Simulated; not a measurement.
Reactions of C4H7Al (`C=C[C](=C)[AlH2]`).

Gas-phase electronic energies from the program, PBE0-D4/def2-TZVP geometries. CCSD(T)/CBS adds triple-zeta CCSD(T) − MP2 to the extrapolated MP2 energy (def2 sets, frozen cores). This one scheme is used for every species. Functionals use def2-TZVPP. B3LYP here is the variant with VWN-RPA as its local correlation; programs differ in this. def2 core potentials past Kr. For Te outer-core shells are correlated without core-valence functions, which leaves a few kJ/mol of doubt a bond. One conformer a species, not always the lowest. Close contacts that the SMILES don't draw, and that count in the energies: Al···F 2.03 Å in `N[SiH](F)[CH2][AlH2]`.

```json
{"reaction": "`C=C[C](=C)[AlH2]` + H₂ → `C=CC=C` + `[AlH3]`", "B3LYP-D4 (kcal/mol)": "-3.5", "HF/CBS(def2) (kcal/mol)": "-10.1"}
{"reaction": "`C=C[C](=C)[AlH2]` + `N[SiH](F)C[SiH3]` → `N[SiH](F)[CH2][AlH2]` + `C=CC(=C)[SiH3]`", "B3LYP-D4 (kcal/mol)": "-5.1", "HF/CBS(def2) (kcal/mol)": "-2.1"}
{"reaction": "`C=C[C](=C)[AlH2]` + `CBC(C)F` → `CB[CH](F)[AlH2]` + `C=CC(=C)C`", "B3LYP-D4 (kcal/mol)": "0.7", "HF/CBS(def2) (kcal/mol)": "11.9"}
{"reaction": "`C=C[C](=C)[AlH2]` + `CCC[TeH]` → `[AlH2][CH2]C[TeH]` + `C=CC(=C)C`", "B3LYP-D4 (kcal/mol)": "0.2", "HF/CBS(def2) (kcal/mol)": "2.0"}
{"reaction": "`C=C[C](=C)[AlH2]` + `CN[SiH2][SiH3]` → `[AlH2][NH][SiH2][SiH3]` + `C=CC(=C)C`", "B3LYP-D4 (kcal/mol)": "-37.4", "HF/CBS(def2) (kcal/mol)": "-37.9"}
{"reaction": "`C=C[C](=C)[AlH2]` + NH₃ → `C=[C](N)[AlH2]` + `C=C`", "B3LYP-D4 (kcal/mol)": "7.9", "HF/CBS(def2) (kcal/mol)": "7.3"}
{"reaction": "`C=C[C](=C)[AlH2]` + `CCN` → `CC[NH][AlH2]` + `C=CC=C`", "B3LYP-D4 (kcal/mol)": "-24.0", "HF/CBS(def2) (kcal/mol)": "-24.4"}
```

**Question.** Give the CCSD(T)/CBS values in the same order. (Best estimate.)

**Answer.** Computed: -2.8, -5.9, -0.7, 0.8, -38.6, 9.8, -23.2 kcal/mol.

Largest T1 diagnostic: 0.013, for `CB[CH](F)[AlH2]`.

Wall times of runs on species here (2 to 13 atoms): PBE0-D4/def2-TZVPP single point (19 runs), 0.05 to 4.5 s each; B3LYP-D4/def2-TZVPP single point (19 runs), 0.1 to 7.5 s each; PBE0-D4/def2-TZVP relaxation (19 runs), 0.15 to 43 s each; CCSD(T)/def2-TZVPP single point (19 runs), 0.1 s to 10 min each; PBE0-D4/def2-TZVP vibrational analysis (12 runs), 0.15 s to 3.7 min each. They ran on 2 to 4 threads of various AMD EPYC, Arm Neoverse and Intel Xeon processors (where recorded). Some hosts were shared, and the program was a development build.
